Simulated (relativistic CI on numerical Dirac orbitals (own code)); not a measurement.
Inner-shell lines of Db⁸⁰⁺

These numbers are calculated, not measured: Dirac-Coulomb-Breit CI, separate exchange-only KLI orbitals for each configuration, model QED, valence Slater integrals scaled by 0.85 (own radial code, finite nucleus).

Configurations in the expansion (outside the closed core 2s2 2p6 3s2 3p6): 1s²3d⁷, 1s3d⁷4p. Levels of other configurations are missing.

The table holds the strongest lines. The upper levels have an inner-shell vacancy. Auger decay, open to those above the ionisation limit, is not computed, and radiative decays to configurations outside the model are missing too. Absolute energies can be off by a few tenths of a per cent, and at this charge the scaling can make term splittings too narrow, so close lines can change order. LS names give the leading component, which can be well under half, for lower levels too. Brackets number the levels in order of energy.

```tsv
E (eV)	Upper	Lower	A (s⁻¹)	gA (s⁻¹)
160113.5	1s3d⁷4p ⁴G°11/2 [20]	1s²3d⁷ ⁴F9/2 [1]	2.89e+15	3.46e+16
160124.6	1s3d⁷4p ²I°13/2 [37]	1s²3d⁷ ²H11/2 [7]	2.91e+15	4.08e+16
160140.1	1s3d⁷4p ²H°11/2 [77]	1s²3d⁷ ²H9/2 [15]	2.91e+15	3.49e+16
160860.6	1s3d⁷4p ⁴G°11/2 [71]	1s²3d⁷ ⁴F9/2 [1]	6.21e+15	7.45e+16
160861.0	1s3d⁷4p ²D°5/2 [85]	1s²3d⁷ ²P3/2 [2]	5.92e+15	3.55e+16
160861.2	1s3d⁷4p ²F°7/2 [99]	1s²3d⁷ ²D5/2 [3]	6.60e+15	5.28e+16
160861.5	1s3d⁷4p ²G°9/2 [72]	1s²3d⁷ ⁴F9/2 [1]	6.33e+15	6.33e+16
160874.3	1s3d⁷4p ⁴D°7/2 [144]	1s²3d⁷ ⁴P5/2 [8]	4.74e+15	3.80e+16
160874.5	1s3d⁷4p ⁴F°7/2 [121]	1s²3d⁷ ⁴F7/2 [4]	5.15e+15	4.12e+16
160875.6	1s3d⁷4p ⁴G°9/2 [122]	1s²3d⁷ ⁴F7/2 [4]	4.90e+15	4.90e+16
160877.0	1s3d⁷4p ⁴G°11/2 [128]	1s²3d⁷ ⁴F9/2 [5]	4.55e+15	5.46e+16
160877.4	1s3d⁷4p ²I°13/2 [146]	1s²3d⁷ ²H11/2 [7]	5.81e+15	8.13e+16
160878.9	1s3d⁷4p ²G°9/2 [133]	1s²3d⁷ ⁴F9/2 [5]	3.98e+15	3.98e+16
160880.3	1s3d⁷4p ²F°7/2 [172]	1s²3d⁷ ²F5/2 [11]	4.33e+15	3.46e+16
160880.8	1s3d⁷4p ²G°9/2 [168]	1s²3d⁷ ²F7/2 [10]	4.53e+15	4.53e+16
160883.3	1s3d⁷4p ²H°11/2 [157]	1s²3d⁷ ²H11/2 [7]	4.67e+15	5.60e+16
160891.5	1s3d⁷4p ²F°7/2 [223]	1s²3d⁷ ²D5/2 [18]	5.97e+15	4.78e+16
160894.6	1s3d⁷4p ²I°11/2 [208]	1s²3d⁷ ²H9/2 [15]	5.75e+15	6.91e+16
160895.5	1s3d⁷4p ²G°7/2 [213]	1s²3d⁷ ²G7/2 [16]	4.28e+15	3.43e+16
160911.5	1s3d⁷4p ²F°5/2 [232]	1s²3d⁷ ²D3/2 [19]	5.84e+15	3.50e+16
```

Time and hardware: the calculation behind this took 0.44 s (wall time) on one thread (processor not recorded).
